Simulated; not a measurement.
B3LYP has the VWN-RPA correlation part, as in Gaussian. 

Z-matrix (Å, degrees):
```
Si
O 1 1.6803
Si 2 1.6731 1 117.50
O 3 1.6770 2 105.58 1 -55.44
Si 4 1.6766 3 116.94 2 55.49
O 5 1.6738 4 105.57 3 -55.56
O 5 1.6772 6 105.47 1 -55.80
Si 7 1.6769 5 116.91 6 55.65
O 8 1.6745 7 105.53 5 -55.62
O 8 1.6767 9 105.58 1 -55.65
H 3 1.4643 2 113.37 1 -179.87
H 8 1.4644 9 113.27 1 179.99
H 5 1.4644 6 113.33 1 179.92
C 1 1.8474 2 113.78 3 179.11
H 14 1.1026 1 107.64 2 52.67
H 14 1.1040 15 107.49 1 -115.07
C 14 1.5036 15 111.59 16 -122.54
C 17 1.3357 14 125.07 15 -14.61
H 18 1.0929 17 121.29 14 -178.16
H 18 1.0949 19 117.10 17 -179.78
H 17 1.0962 18 119.23 19 -0.79
```
Charge 0, spin multiplicity 1.

**Question.** Give the HOMO, dipole moment and HOMO–LUMO gap at the level the program with B3LYP-D3(BJ)/def2-SVP.

**Answer.** 
```
Quantity          Value
-------------  --------
HOMO           -7.17 eV
dipole moment    0.86 D
HOMO–LUMO gap   7.11 eV
```
